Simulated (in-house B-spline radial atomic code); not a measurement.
Response and correlation along the 92-electron series, closed shell [Rn] (5f5/2)6; the second-order energy is extrapolated in partial waves. Computed with an all-electron radial atomic-structure program (B-spline basis): relativistic RPA and second-order many-body perturbation theory on Dirac-Hartree-Fock.

Closed in jj coupling only.

For ions that NIST doesn't list, the configuration is carried over from the isoelectronic series.

```tsv
ion	Z	dipole polarisability (bohr³)	quadrupole polarisability (bohr⁵)	ratio of RPA to uncoupled dipole	second order correlation energy (Eh)	C6 of two such ions (Eh bohr⁶)
Cn20+	112	0.72997	0.43099	0.7789	-7.2612	1.9313
Fl22+	114	0.61634	0.33313	0.7799	-7.2834	1.4998
Lv24+	116	0.52558	0.26008	0.78106	-7.3507	1.1815
Ts25+	117	0.48694	0.23067	0.78168	-7.3843	1.0537
```

Timing: 4 timed runs behind this took 16 to 41 s of wall time each, on one thread (processor not recorded).
